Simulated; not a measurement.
A set of 12 reactions (substitution), with CCSD(T)/CBS values in kJ/mol:

```tsv
reaction	ΔE
`NCC([SiH3])S` + `FCS` → `NCSCF` + `[SiH3]CS`	15.7
`N=C(CN)CF` + `BS` → `BSCN` + `N=CCF`	31.8
`CCOCF` + `[NH2][AlH2]` → `CC[NH][AlH2]` + `OCF`	5.3
`FC([SiH3])Br` + HI → `FC(Br)I` + SiH₄	41.8
`FCC1CO1` + H–F → `FC1CO1` + `CF`	40.8
`[CH3][Al]([CH3])[TeH]` + `N[SiH2]N` → `CN[SiH2]N` + `[CH3][AlH][TeH]`	89.4
`CC(N)BF` + `OC1N[SiH2]1` → `CN1[SiH2]C1O` + `NCBF`	21.5
`CCOCF` + NH₃ → `CCOCN` + H–F	-4.2
`CBC(C)=S` + CH₃NH₂ → `CNC(C)=S` + `BC`	0.4
`CC([SiH3])C=N` + `BO` → `BOC(C)[SiH3]` + `C=N`	71.7
`O/C(F)=[CH]\[GeH3]` + H–F → `FC(F)=[CH][GeH3]` + H₂O	20.0
`[SiH3]C([SiH3])BCl` + H₂Te → `[SiH3]C([SiH3])[TeH]` + `BCl`	56.9
```

Computed with an electronic-structure code on PBE0-D4/def2-TZVP structures; ΔE is electronic, products minus reactants. CCSD(T)/CBS is the MP2 limit (def2-TZVPP, def2-QZVPP) plus CCSD(T) − MP2 in def2-TZVPP, frozen cores. This one scheme is used for every species. Functionals use def2-TZVPP. B3LYP here is the variant with VWN-RPA as its local correlation; programs differ in this. def2 core potentials past Kr. For Br, Ge, I, Te outer-core shells are correlated without core-valence functions, which leaves a few kJ/mol of doubt a bond. Scalar relativity is left out up to krypton. One conformer a species, not always the lowest. Close contacts that the SMILES don't draw, and that count in the energies: S···B 2.24 Å in `CBC(C)=S`.

(1) Give the mean, mean absolute and largest difference (level minus CCSD(T)/CBS, kJ/mol) for: r2SCAN-D4, PBE0-D4, B3LYP-D4, ωB97X-V, ωB97M-V, B2PLYP, PBE, B3LYP, SCS-MP2/def2-TZVPP, HF/def2-QZVPP, MP2/def2-QZVPP, SCS-MP2/def2-QZVPP, MP2/CBS(def2), CCSD/CBS(def2). (Estimate.)

The largest T1 diagnostic in the set is 0.018, for `CBC(C)=S` (customary mark 0.02).

CCSD(T)/CBS is a level of theory with its own doubt, and the functionals carry their triple-zeta basis error, so these figures describe this set and don't rank the functionals.

Answers

(1) The program gave:
| level | mean | mean absolute | largest |
| --- | --- | --- | --- |
| r2SCAN-D4 | -0.1 | 5.6 | 16.8 |
| PBE0-D4 | -0.6 | 4.3 | 14.1 |
| B3LYP-D4 | -3.0 | 6.1 | -16.0 |
| ωB97X-V | -1.6 | 6.7 | -15.0 |
| ωB97M-V | 0.2 | 4.8 | 12.7 |
| B2PLYP | -1.9 | 5.1 | -13.7 |
| PBE | -2.4 | 7.3 | -18.6 |
| B3LYP | -3.5 | 8.6 | -22.1 |
| SCS-MP2/def2-TZVPP | -1.2 | 2.1 | -4.9 |
| HF/def2-QZVPP | -4.3 | 12.5 | -31.4 |
| MP2/def2-QZVPP | 0.7 | 3.4 | 9.1 |
| SCS-MP2/def2-QZVPP | -1.5 | 1.9 | -5.1 |
| MP2/CBS(def2) | 0.6 | 4.2 | 9.8 |
| CCSD/CBS(def2) | -0.1 | 1.5 | -4.6 |

Wall times of runs on species here (2 to 14 atoms): PBE0-D4/def2-TZVPP single point (45 runs), 0.15 to 9.5 s each on 2 to 4 threads; r2SCAN-D4/def2-TZVPP single point (45 runs), 0.45 to 13 s each on 2 to 4 threads; wB97X-V/def2-TZVPP single point (45 runs), 0.4 to 20 s each on 2 to 4 threads; CCSD(T)/def2-QZVPP single point (14 runs), 0.75 to 77 s each on 2 threads, plus one NVIDIA H100 GPU for 2 of the runs; MP2/def2-QZVPP single point (31 runs), 4.3 to 58 s each on 2 to 4 threads; CCSD(T)/def2-TZVPP single point (45 runs), 0.25 s to 10 min each on 2 to 4 threads, plus one NVIDIA H100 GPU for one of the runs. They ran on various AMD EPYC, Arm Neoverse and Intel Xeon processors (where recorded). Some hosts and some GPUs were shared, and the program was a development build.
